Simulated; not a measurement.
(EtBe-mu-H)2 (C4H12Be2): single points at one geometry.

```yaml
crystal:
  periodic: [false, false, false]
  atoms:
    - {symbol: Be, position_ang: [-0.530398, -0.331164, 1.034990]}
    - {symbol: Be, position_ang: [-0.779333, 0.404724, -0.831679]}
    - {symbol: C, position_ang: [-0.290875, -0.949860, 2.597808]}
    - {symbol: C, position_ang: [1.190055, -1.233513, 2.938181]}
    - {symbol: C, position_ang: [-0.957550, 1.019588, -2.404180]}
    - {symbol: C, position_ang: [0.373092, 1.146191, -3.180644]}
    - {symbol: H, position_ang: [-0.763927, -0.977622, -0.283596]}
    - {symbol: H, position_ang: [-0.535205, 1.050643, 0.485280]}
    - {symbol: H, position_ang: [-0.706823, -0.241373, 3.351429]}
    - {symbol: H, position_ang: [-0.878929, -1.888123, 2.726736]}
    - {symbol: H, position_ang: [1.815536, -0.317257, 2.875758]}
    - {symbol: H, position_ang: [1.322185, -1.636929, 3.965787]}
    - {symbol: H, position_ang: [1.642247, -1.976528, 2.246699]}
    - {symbol: H, position_ang: [-1.451790, 2.018102, -2.365871]}
    - {symbol: H, position_ang: [-1.655842, 0.372742, -2.984626]}
    - {symbol: H, position_ang: [1.090701, 1.824453, -2.671052]}
    - {symbol: H, position_ang: [0.231747, 1.549412, -4.207142]}
    - {symbol: H, position_ang: [0.885098, 0.166524, -3.293886]}
basis:
  gaussian: {orbitals: def2-TZVP, initial_orbitals: start.molden}
correlation: {method: mp2}
scf: {omitted_lower_state_checks: [starts]}
output: {orbitals: {seedname: orbitals}}
```

The file start.molden holds the orbitals of an earlier run on this structure, at another level or in another basis.

```sh
$ dft run in.yaml --threads 4 --pin off --events-out ev --progress --plain --max-ram 4787MiB
```

It prints (some lines left out):

```
Functional definition: HF
1696 factors; integrals over basis functions are off by at most 1.2e-3 eV
mean field evaluation 1: about -5108.9794 eV, gradient 2.3e1 eV
mean field evaluation 2: about -5109.6354 eV, gradient 6.3e-1 eV
mean field evaluation 4: about -5109.7857 eV, gradient 4.1e-3 eV
mean field evaluation 8: about -5109.7857 eV, gradient 1.9e-6 eV
mean field -5109.78572557 eV, -187.7811618774 hartree, gradient 1.8e-6 eV, S^2 0.000000; 0 other end points of the search recorded, 0 dependent functions left out
4 core orbitals not correlated: weight in the atoms' cores, before any rotation towards them, 1.000 or more for the frozen orbitals, at most 0.000 for the correlated occupied ones
reference -5109.78572557 eV, -187.7811618774 hartree; 18, 18 occupied and 212, 212 virtual orbitals, 1696 factors
second order -23.07952536 eV of doubles, -0.00000000 eV of singles
Total energy: -5132.86525093 eV, -188.6293187905 hartree
Checks for a lower state left out: starts
```

Hardware: 4 threads of AMD EPYC 9R45 on a shared host. Wall time 1.9 s.

First input, but with `hamiltonian: {xc: r2scan, dispersion: d4}` and without the key `correlation` (abridged; 1.4 s):

```
Functional definition: r2SCAN
mean field -5144.68733891 eV, -189.0637725108 hartree, gradient 1.1e-5 eV, S^2 0.000000
Total energy: -5144.76946260 eV, -189.0667905007 hartree
Checks for a lower state left out: starts
```

As the first input, with `hamiltonian: {xc: {name: PBE-QIDH}}` and without the key `correlation`, `output` (abridged; 1.9 s):

```
Functional definition: PBE-QIDH
mean field -5131.86005116 eV, -188.5923783806 hartree, gradient 2.5e-6 eV, S^2 0.000000
4 core orbitals not correlated: weight in the atoms' cores, before any rotation towards them, 1.000 or more for the frozen orbitals, at most 0.000 for the correlated occupied ones
second order -25.91842526 eV of doubles, -0.00000000 eV of singles
Total energy: -5140.49954777 eV, -188.9098740248 hartree
Checks for a lower state left out: starts
```

Geometry: PBE-D4/def2-SVP.

Correlated methods freeze 4 core orbitals. Another isomer (singlet) lies 1.01 eV lower at PBE0-D4/def2-TZVP; other spin states weren't run for this one.
